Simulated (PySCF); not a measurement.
This PySCF input asks for the NMR shieldings of SMILES C#C/C=C(\F)[CH2][GaH][CH]=C, C$_{7}$H$_{8}$FGa; the geometry comes from GFN2-xTB.

```python
import basis_set_exchange as bse
import numpy as np
from pyscf import gto, dft
from pyscf.prop import nmr

atoms = """
C     4.035003    1.832075   -0.724835
C     3.204398    1.016718   -1.021306
C     2.229541    0.072989   -1.394945
C     0.948822    0.130356   -1.034359
F     0.530478    1.176478   -0.184328
C    -0.184940   -0.772764   -1.259946
Ga   -0.938414   -0.471177    0.655709
C    -2.799336    0.201050    1.030401
C    -3.245886    0.177090    2.281351
H     4.765197    2.537643   -0.463135
H     2.551342   -0.733706   -2.039075
H    -0.907035   -0.302159   -1.944951
H     0.135661   -1.717912   -1.696961
H    -0.021019   -0.836898    1.886628
H    -3.456001    0.571479    0.244015
H    -4.235752    0.511000    2.567612
H    -2.619056   -0.186953    3.088214
"""
names = dict.fromkeys(["C", "F", "Ga", "H"], "pcSseg-1")
basis = {el: gto.basis.parse(bse.get_basis(n, elements=[el], fmt="nwchem")) for el, n in names.items()}
mol = gto.M(atom=atoms, basis=basis, charge=0, verbose=0)
mf = dft.RKS(mol, xc="PBE0")
mf.grids.level = 2
mf.grids.alignment = dft.numint.BLKSIZE   # the property module wants whole blocks of grid points
mf.conv_tol = 1e-9
mf.kernel()

calc = nmr.RKS(mf)   # GIAO
C = mf.mo_coeff
Co = C[:, mf.mo_occ > 0]
resp = mf.gen_response(singlet=True, hermi=2)
def vind(x):   # induced exchange potential for any number of trial vectors
    d = np.einsum("pi,xij,qj->xpq", C, 2 * x.reshape(-1, C.shape[1], Co.shape[1]), Co, optimize=True)
    return np.einsum("xpq,pi,qj->xij", resp(d - d.transpose(0, 2, 1)), C, Co, optimize=True).ravel()
mo1, _ = nmr.rhf.solve_mo1(calc, with_cphf=vind)
sigma = calc.kernel(mo1)
for i, s in enumerate(sigma):   # ppm
    w = np.linalg.eigvalsh((s + s.T) / 2)
    print("%2d %-2s iso %8.1f  s11 %8.1f  s22 %8.1f  s33 %8.1f" % (i, mol.atom_pure_symbol(i), w.mean(), *w))
```

Problem. What does it print?

Solution. 
```
 0 C  iso     93.7  s11     30.7  s22     49.1  s33    201.1
 1 C  iso    107.6  s11      6.2  s22     17.3  s33    299.3
 2 C  iso     96.8  s11     12.3  s22    126.8  s33    151.5
 3 C  iso     -3.5  s11   -105.3  s22     43.0  s33     51.7
 4 F  iso    242.2  s11    151.1  s22    270.6  s33    305.1
 5 C  iso    157.7  s11    130.9  s22    154.4  s33    187.9
 6 Ga iso   1313.8  s11   1270.0  s22   1316.2  s33   1355.1
 7 C  iso     32.4  s11    -84.6  s22     11.6  s33    170.1
 8 C  iso     38.0  s11    -88.2  s22     42.3  s33    159.9
 9 H  iso     28.9  s11     24.9  s22     25.2  s33     36.5
10 H  iso     26.7  s11     22.6  s22     27.5  s33     30.0
11 H  iso     28.8  s11     25.0  s22     27.0  s33     34.4
12 H  iso     29.4  s11     25.4  s22     27.8  s33     35.0
13 H  iso     25.7  s11     20.2  s22     22.1  s33     34.8
14 H  iso     24.5  s11     21.4  s22     24.1  s33     28.0
15 H  iso     24.7  s11     21.8  s22     24.1  s33     28.2
16 H  iso     25.2  s11     21.2  s22     23.9  s33     30.4
```

These numbers come from an equivalent density-fitted implementation of the same equations, which agrees with the script to about 0.01 ppm for H and up to a few tenths of a ppm for heavy atoms, so last digits may differ.

Relativistic effects, spin–orbit coupling among them, are left out; they matter for Ga and for the light atoms bonded to it.

Size and cost of the density-fitted run: 217 basis functions, 48 s wall time on 1 thread of an Arm Neoverse V1, shared host; peak memory 0.9 GiB.
